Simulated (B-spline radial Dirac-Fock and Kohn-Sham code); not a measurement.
Model: a relativistic independent-particle model: LDA orbitals of the hole state, radiative multipoles to third order, Auger rates from the Coulomb interaction with a continuum orbital, Dirac-Fock energies. Program: an atomic code on a B-spline grid. Free neutral atoms.

Problem. Order these holes by natural width, smallest first.
A. Zr M5 (3d5/2)
B. Pb M5 (3d5/2)
C. Tm L2 (2p1/2)
D. Pa M5 (3d5/2)
E. Ds M4 (3d3/2)

Solution. A (0.0906 eV), B (2.67 eV), D (3.59 eV), C (4.31 eV), E (6.34 eV).

Values without a named source are computed, but for edge energies of neutral atoms, which are taken from tables.
